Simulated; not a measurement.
`F[Si@H]1[O][Sn@H]1[Cl]`. The species carries charge 0 and has multiplicity 1. Sn takes the def2 core potential.

```xyz
7

F    -2.2656   -0.1706   -0.8062
Si   -1.0575   -0.7299    0.0444
O     0.3397   -1.0081   -0.6542
Sn    0.8840    0.7618    0.4754
Cl    1.2898    2.3784   -1.1572
H    -1.6414   -1.6597    1.0310
H     2.4511    0.4281    1.0669
```

Q: What are the harmonic wavenumbers in cm⁻¹ at PBE0-D4/def2-TZVP (finite differences of forces, unscaled)? (Estimate.)

A: the program gave: 65, 113, 148, 257, 328, 356, 378, 490, 575, 697, 835, 871, 1073, 1915, 2260.

Q: Is this a minimum?

A: Yes, all 15 modes are real.

Q: Give the ideal-gas thermochemistry at 298.15 K and 1 bar (rigid rotor, harmonic oscillator; point group C1, symmetry number 1).

A: Zero-point energy 62.0 kJ/mol; H(298) − E = 83.4 kJ/mol; entropy 369.6 J/(mol·K), of which translation 176.1, rotation 121.4, vibration 72.2; G(298) − E = -26.8 kJ/mol. Modes under 100 cm⁻¹ are hindered rotations or soft bends, so the harmonic entropy is rough.

Q: Rotational constants (cm⁻¹)?

A: 0.0988, 0.0382, 0.03107.

Wall-clock times of runs on this molecule (7 atoms): PBE0-D4/def2-TZVP relaxation, 38 s; PBE0-D4/def2-TZVP vibrational analysis, 2.4 min. They ran on 4 threads (processor not recorded). The program was a development build.
